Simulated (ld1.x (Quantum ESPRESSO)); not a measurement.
Pseudopotential generation for Pt (Z = 78): ultrasoft, Wu–Cohen, scalar-relativistic.

ld1.x (Quantum ESPRESSO) 7.5 was run on this input:

```
&input
   title='Pt', zed=78., rel=1, dft='WC', iswitch=3,
   config='[Xe] 4f14 5d9 6s0 6p0',
   nld=3, rlderiv=2.85, eminld=-3.0, emaxld=5.0, deld=0.02
 /
 &inputp
   pseudotype=3, tm=.true., lloc=-2, rcloc=1.75,
   nlcc=.true., new_core_ps=.true., rcore=1.05,
   which_augfun='PSQ', rmatch_augfun_nc=.true.,
   file_pseudopw='Pt.UPF', file_wfcaegen='ae.wfc', file_wfcncgen='nc.wfc', file_beta='beta', file_chi='chi', file_wfcusgen='us.wfc'
 /
6
6S  1  0   0.00   0.00  1.65  2.05  0.0
6S  1  0   0.00   0.05  1.65  2.05  0.0
6P  2  1   0.00   0.00  2.20  2.60  0.0
6P  2  1   0.00   0.15  2.20  2.60  0.0
5D  3  2   9.00   0.00  1.45  1.55  0.0
5D  3  2   0.00   1.25  1.45  1.55  0.0
 &test
   configts(1)='5d9 6s0 6p0'
 /
```

Command:

```bash
ld1.x < Pt.in > Pt.out
```

Resulting log (shortened: banner, matrices, multipoles, cross overlaps and the repeated all-electron block are left out):

```
Program LD1 v.7.5
     --------------------------- All-electron run ----------------------------

     Pt
     scalar relativistic calculation

     atomic number is 78.00
     dft =WC   lsd =0 sic =0 latt =0  beta=0.20 tr2=1.0E-14
     Exchange-correlation= WC
                           (   1   4  11   4   0   0   0)
     mesh =1277 r(mesh) =  98.81913 a.u. xmin = -7.00 dx = 0.01250
     1 Ry =  13.60569312 eV, c = 137.03599908

     n l     nl                  e(Ry)          e(Ha)          e(eV)
     1 0     1S 1( 2.00)     -5765.2975     -2882.6488    -78440.8691
     2 0     2S 1( 2.00)     -1013.2786      -506.6393    -13786.3578
     2 1     2P 1( 6.00)      -878.2202      -439.1101    -11948.7950
     3 0     3S 1( 2.00)      -238.4624      -119.2312     -3244.4460
     3 1     3P 1( 6.00)      -199.1382       -99.5691     -2709.4134
     4 0     4S 1( 2.00)       -51.7025       -25.8512      -703.4477
     4 1     4P 1( 6.00)       -38.8073       -19.4037      -528.0007
     3 2     3D 1(10.00)      -156.4975       -78.2487     -2129.2569
     5 0     5S 1( 2.00)        -8.0944        -4.0472      -110.1301
     5 1     5P 1( 6.00)        -4.7287        -2.3644       -64.3376
     4 2     4D 1(10.00)       -23.1515       -11.5757      -314.9918
     4 3     4F 1(14.00)        -5.7576        -2.8788       -78.3355
     5 2     5D 1( 9.00)        -1.0537        -0.5268       -14.3362
     6 0     6S 1( 0.00)        -0.9481        -0.4741       -12.8996
     6 1     6P 1( 0.00)        -0.4821        -0.2411        -6.5598

     final scf error:  9.6E-15 reached in  31 iterations

     Etot =  -36823.894703 Ry,  -18411.947351 Ha, -501014.610920 eV

     Ekin =   41078.438255 Ry,   20539.219127 Ha,  558900.624869 eV
     Encl =  -91475.503644 Ry,  -45737.751822 Ha,-1244587.630855 eV
     Eh   =   14278.678247 Ry,    7139.339124 Ha,  194271.314432 eV
     Exc  =    -705.507561 Ry,    -352.753780 Ha,   -9598.919366 eV

     normalization and overlap integrals

     s(1S/1S) =  1.000000  <r> =   0.0171  <r2> =    0.0004  r(max) =   0.0106
     s(2S/2S) =  1.000000  <r> =   0.0723  <r2> =    0.0062  r(max) =   0.0612
     s(2P/2P) =  1.000000  <r> =   0.0652  <r2> =    0.0052  r(max) =   0.0507
     s(3S/3S) =  1.000000  <r> =   0.1871  <r2> =    0.0400  r(max) =   0.1726
     s(3P/3P) =  1.000000  <r> =   0.1882  <r2> =    0.0411  r(max) =   0.1726
     s(4S/4S) =  1.000000  <r> =   0.4151  <r2> =    0.1944  r(max) =   0.3890
     s(4P/4P) =  1.000000  <r> =   0.4419  <r2> =    0.2220  r(max) =   0.4089
     s(3D/3D) =  1.000000  <r> =   0.1705  <r2> =    0.0340  r(max) =   0.1396
     s(5S/5S) =  1.000000  <r> =   0.9525  <r2> =    1.0186  r(max) =   0.8657
     s(5P/5P) =  1.000000  <r> =   1.1050  <r2> =    1.3832  r(max) =   0.9810
     s(4D/4D) =  1.000000  <r> =   0.4683  <r2> =    0.2535  r(max) =   0.4193
     s(4F/4F) =  1.000000  <r> =   0.5162  <r2> =    0.3249  r(max) =   0.3842
     s(5D/5D) =  1.000000  <r> =   1.6443  <r2> =    3.2254  r(max) =   1.2596
     s(6S/6S) =  1.000000  <r> =   2.6870  <r2> =    8.1885  r(max) =   2.2951
     s(6P/6P) =  1.000000  <r> =   3.7132  <r2> =   15.7747  r(max) =   3.0596

     ------------------------ End of All-electron run ------------------------

     --------------------- Generating US pseudopotential ---------------------

      Generating local potential from pseudized AE potential:
      Matching radius rcloc =   1.7500
      Enforcing V''(0)=0 (lloc=-2)

      Local pseudo, rcloc= 1.765 Estimated cut-off energy=    10.45 Ry

      Computing core charge for nlcc:

       r > 1.06 : true rho core
      Core charge pseudized with two Bessel functions
      Integrated core pseudo-charge :  19.30
      Wfc-us  6S rcutus= 2.051  Estimated cut-off energy=    10.02 Ry
      Wfc-us  6S rcutus= 2.051  Estimated cut-off energy=    11.22 Ry
      Wfc-us  6P rcutus= 2.568  Estimated cut-off energy=    10.89 Ry
      Wfc-us  6P rcutus= 2.568  Estimated cut-off energy=    11.70 Ry
      Wfc-us  5D rcutus= 1.558  Estimated cut-off energy=    46.85 Ry
      Wfc-us  5D rcutus= 1.558  Estimated cut-off energy=    55.48 Ry

     Q pseudized with Bessel functions
     Expected ecutrho=     202.9056 due to l1=  2   l2=  2

     ------------------- End of pseudopotential generation -------------------

     Computing logarithmic derivative in   2.85640

       Warning: n=1, l=0 expected 0 nodes, found 1
       Setting wfc to zero for this iteration
       (This warning will only be printed once per wavefunction)

       Zero norm: self consistency problem; state:  2 (l=  0, j=0.0)
     Computing logarithmic derivative in   2.85640
     Computing the partial wave expansion
     R is outside the sphere for l=    0 j= 0.00
     R is outside the sphere for l=    0 j= 0.00
     R is outside the sphere for l=    1 j= 0.00
     R is outside the sphere for l=    1 j= 0.00
     R is outside the sphere for l=    2 j= 0.00
     R is outside the sphere for l=    2 j= 0.00

     ---------------------- Testing the pseudopotential ----------------------

     Pt
     scalar relativistic calculation

     atomic number is 78.00   valence charge is 10.00
     dft =WC   lsd =0 sic =0 latt =0  beta=0.20 tr2=1.0E-14
     mesh =1277 r(mesh) =  98.81913 xmin = -7.00 dx = 0.01250

     n l     nl             e AE (Ry)        e PS (Ry)    De AE-PS (Ry)
     3 2     5D   1( 9.00)       -1.05369       -1.05370        0.00000
     1 0     6S   1( 0.00)       -0.94810       -0.94810        0.00000
     2 1     6P   1( 0.00)       -0.48213       -0.48214        0.00000

     eps = 6.9E-15  iter =  3

     Etot =  -36823.894703 Ry,  -18411.947351 Ha, -501014.610920 eV
     Etotps =   -96.460221 Ry,     -48.230111 Ha,   -1312.408166 eV

     Ekin =      43.957626 Ry,      21.978813 Ha,     598.073972 eV
     Encl =    -115.004557 Ry,     -57.502279 Ha,   -1564.716715 eV
     Ehrt =      44.897984 Ry,      22.448992 Ha,     610.868192 eV
     Ecxc =     -56.559555 Ry,     -28.279777 Ha,    -769.531943 eV
     (Ecc =     -43.376238 Ry,     -21.688119 Ha,    -590.163789 eV)
     Epseu=     -13.751719 Ry,      -6.875860 Ha,    -187.101672 eV

     ---------------------- End of pseudopotential test ----------------------
```

Note: ghost state, extra bound levels that the all-electron valence spectrum of the same l lacks: s at -33.9 eV. A true bound ghost makes a file unfit for plane-wave use.

Generation and configuration tests took about 3.1 s on one core of a shared server CPU.

Transferability test of the new file with ld1.x, input:

```
&input
   title='Pt', zed=78., rel=1, dft='WC', iswitch=2,
   config='[Xe] 4f14 5d9 6s0 6p0'
 /
 &test
   file_pseudo='Pt.UPF', nconf=8,
   configts(1)='5d9 6s0 6p0',
   configts(2)='5d9 6s1 6p0',
   configts(3)='5d8 6s0 6p0',
   configts(4)='5d7 6s0 6p0',
   configts(5)='5d8 6s1 6p0',
   configts(6)='5d9 6s0 6p1',
   configts(7)='5d9.5 6s0.5 6p0',
   configts(8)='5d8 6s1 6p1'
 /
```

```bash
ld1.x < Pt.test.in > Pt.test.out
```

Pseudopotential blocks of its output, shortened (energy terms left out; the distinct warnings before each block abridged to one line each):

```
     Warning: n=1, l=0 expected 0 nodes, found 1
     ---------------------- Testing the pseudopotential ----------------------

     n l     nl             e AE (Ry)        e PS (Ry)    De AE-PS (Ry)
     3 2     5D   1( 9.00)       -1.05369       -1.05370        0.00000
     1 0     6S   1( 0.00)       -0.94810       -0.94810        0.00000
     2 1     6P   1( 0.00)       -0.48213       -0.48214        0.00000

     eps = 6.9E-15  iter =  3

     Etot =  -36823.894703 Ry,  -18411.947351 Ha, -501014.610921 eV
     Etotps =   -96.460221 Ry,     -48.230111 Ha,   -1312.408166 eV

     ---------------------- End of pseudopotential test ----------------------

          BEWARE! Errors in PS-KS equations
     Warning: n=3, l=2 expected 0 nodes, found 1
     ---------------------- Testing the pseudopotential ----------------------

     n l     nl             e AE (Ry)        e PS (Ry)    De AE-PS (Ry)
     3 2     5D   1( 9.00)       -0.45284       -1.05370        0.60086  !
     1 0     6S   1( 1.00)       -0.41909       -0.41909        0.00000
     2 1     6P   1( 0.00)       -0.05622       -0.07309        0.01687  !

     eps = 7.8E-15  iter = 41

     Etot =  -36824.573157 Ry,  -18412.286578 Ha, -501023.841753 eV
     Etotps =   -96.879312 Ry,     -48.439656 Ha,   -1318.110195 eV
     dEtot_ae =      -0.678454 Ry
     dEtot_ps =      -0.419091 Ry,   Delta E=      -0.259362 Ry

     ---------------------- End of pseudopotential test ----------------------

          ---------------------- Testing the pseudopotential ----------------------

     n l     nl             e AE (Ry)        e PS (Ry)    De AE-PS (Ry)
     3 2     5D   1( 8.00)       -1.90480       -1.91229        0.00749  !
     1 0     6S   1( 0.00)       -1.62731       -1.62731        0.00000
     2 1     6P   1( 0.00)       -1.04649       -1.04856        0.00206

     eps = 2.1E-16  iter =  7

     Etot =  -36822.424592 Ry,  -18411.212296 Ha, -500994.609039 eV
     Etotps =   -94.986915 Ry,     -47.493458 Ha,   -1292.362820 eV
     dEtot_ae =       1.470111 Ry
     dEtot_ps =       1.473306 Ry,   Delta E=      -0.003195 Ry

     ---------------------- End of pseudopotential test ----------------------

          ---------------------- Testing the pseudopotential ----------------------

     n l     nl             e AE (Ry)        e PS (Ry)    De AE-PS (Ry)
     3 2     5D   1( 7.00)       -2.85213       -2.87700        0.02486  !
     1 0     6S   1( 0.00)       -2.37734       -2.37734        0.00000
     2 1     6P   1( 0.00)       -1.69141       -1.70129        0.00988  !

     eps = 8.6E-16  iter =  7

     Etot =  -36820.053801 Ry,  -18410.026901 Ha, -500962.352790 eV
     Etotps =   -92.600428 Ry,     -46.300214 Ha,   -1259.893013 eV
     dEtot_ae =       3.840902 Ry
     dEtot_ps =       3.859793 Ry,   Delta E=      -0.018891 Ry

     ---------------------- End of pseudopotential test ----------------------

          BEWARE! Errors in PS-KS equations
     ---------------------- Testing the pseudopotential ----------------------

     n l     nl             e AE (Ry)        e PS (Ry)    De AE-PS (Ry)
     3 2     5D   1( 8.00)       -1.21578       -1.91229        0.69651  !
     1 0     6S   1( 1.00)       -1.03117       -1.03117        0.00000
     2 1     6P   1( 0.00)       -0.53204       -0.69165        0.15961  !

     eps = 3.6E-15  iter = 26

     Etot =  -36823.750021 Ry,  -18411.875011 Ha, -501012.642428 eV
     Etotps =   -96.018086 Ry,     -48.009043 Ha,   -1306.392610 eV
     dEtot_ae =       0.144682 Ry
     dEtot_ps =       0.442135 Ry,   Delta E=      -0.297454 Ry

     ---------------------- End of pseudopotential test ----------------------

          ---------------------- Testing the pseudopotential ----------------------

     n l     nl             e AE (Ry)        e PS (Ry)    De AE-PS (Ry)
     3 2     5D   1( 9.00)       -0.59732       -0.59735        0.00003
     1 0     6S   1( 0.00)       -0.52727       -0.52727        0.00000
     2 1     6P   1( 1.00)       -0.12960       -0.12959       -0.00000

     eps = 8.3E-16  iter = 12

     Etot =  -36824.192086 Ry,  -18412.096043 Ha, -501018.657020 eV
     Etotps =   -96.757739 Ry,     -48.378870 Ha,   -1316.456109 eV
     dEtot_ae =      -0.297383 Ry
     dEtot_ps =      -0.297518 Ry,   Delta E=       0.000136 Ry

     ---------------------- End of pseudopotential test ----------------------

          BEWARE! Errors in PS-KS equations
     ---------------------- Testing the pseudopotential ----------------------

     n l     nl             e AE (Ry)        e PS (Ry)    De AE-PS (Ry)
     3 2     5D   1( 9.50)       -0.38857       -0.67153        0.28296  !
     1 0     6S   1( 0.50)       -0.38903       -0.38903        0.00000
     2 1     6P   1( 0.00)       -0.04489       -0.04557        0.00068

     eps = 4.6E-15  iter = 22

     Etot =  -36824.581510 Ry,  -18412.290755 Ha, -501023.955401 eV
     Etotps =   -97.084580 Ry,     -48.542290 Ha,   -1320.902998 eV
     dEtot_ae =      -0.686807 Ry
     dEtot_ps =      -0.624359 Ry,   Delta E=      -0.062448 Ry

     ---------------------- End of pseudopotential test ----------------------

          BEWARE! Errors in PS-KS equations
     ---------------------- Testing the pseudopotential ----------------------

     n l     nl             e AE (Ry)        e PS (Ry)    De AE-PS (Ry)
     3 2     5D   1( 8.00)       -0.73154       -1.61122        0.87968  !
     1 0     6S   1( 1.00)       -0.58417       -0.58417        0.00000
     2 1     6P   1( 1.00)       -0.15102       -0.30028        0.14926  !

     eps = 7.8E-15  iter = 50

     Etot =  -36824.084034 Ry,  -18412.042017 Ha, -501017.186903 eV
     Etotps =   -95.957008 Ry,     -47.978504 Ha,   -1305.561599 eV
     dEtot_ae =      -0.189331 Ry
     dEtot_ps =       0.503213 Ry,   Delta E=      -0.692545 Ry

     ---------------------- End of pseudopotential test ----------------------
```
